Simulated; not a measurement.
fac-MoBr3(NCMe)3 (C₆H₉Br₃MoN₃). Charge 0, multiplicity 4. Geometry PBE-D4/def2-SVP, basis def2-TZVP.

```xyz
22

Br   -2.493    2.634   -0.405
Br   -3.480   -0.788    0.770
Br   -1.472    1.457    3.007
C     0.139   -1.993    1.879
C     0.700   -3.153    2.541
C     1.386    2.328    0.382
C     2.538    3.207    0.331
C    -1.142   -0.507   -2.432
C    -1.180   -0.966   -3.805
Mo   -1.382    0.613    0.627
N    -0.355   -1.054    1.380
N     0.427    1.657    0.444
N    -1.161   -0.122   -1.324
H    -0.012   -4.002    2.489
H     0.896   -2.924    3.608
H     1.653   -3.462    2.064
H     2.848    3.488    1.358
H     2.284    4.133   -0.224
H     3.393    2.714   -0.175
H    -1.394   -0.116   -4.485
H    -1.981   -1.724   -3.930
H    -0.213   -1.421   -4.100
```

```json
{"run": "A", "HOMO (eV)": "-4.12", "LUMO (eV)": "-3.03"}
{"run": "B", "HOMO (eV)": "-5.31", "LUMO (eV)": "-1.99"}
{"run": "C", "HOMO (eV)": "-4.86", "LUMO (eV)": "-2.35"}
{"run": "D", "HOMO (eV)": "-4.41", "LUMO (eV)": "-2.73"}
```

In the def2 sets Mo takes a core potential; there is no spin–orbit coupling. Single mean-field runs in def2-TZVP are fitted with def2-universal-jkfit. Another isomer (quartet) lies 0.27 eV lower at PBE0-D4/def2-TZVP; other spin states weren't run for this one.

HOMO and LUMO are taken over both spins.

**Question.** The runs used PBE, PBE0, r2SCAN, r2SCANh. Estimate which is which.

**Answer.** A PBE (0 % exact exchange); B PBE0 (25 % exact exchange); C r2SCANh (10 % exact exchange); D r2SCAN (0 % exact exchange). Exact exchange lowers occupied and raises empty levels; among semilocal functionals meta-GGAs tend to open the gap a little, and such runs are hard to tell apart. The gap grows from 1.09 eV (PBE) to 3.32 eV (PBE0).

Timing: 4 timed runs behind this (inputs of 22 atoms) took 4.3 to 6 s of wall time each, on one NVIDIA H100 GPU, with 2 threads of AMD EPYC 7R13. Among them: PBE0-D4/def2-TZVP single point, 4.3 s; PBE-D4/def2-TZVP single point, 5.5 s. Launch command: `dft run in.yaml --threads 2 --pin off --events-out ev --progress --plain --max-ram 22528MiB --backend cuda --devices 0, --max-vram 18GiB`. The times give a sense of scale, and aren't a controlled comparison. The hosts and some GPUs were shared, and the program was a development build.
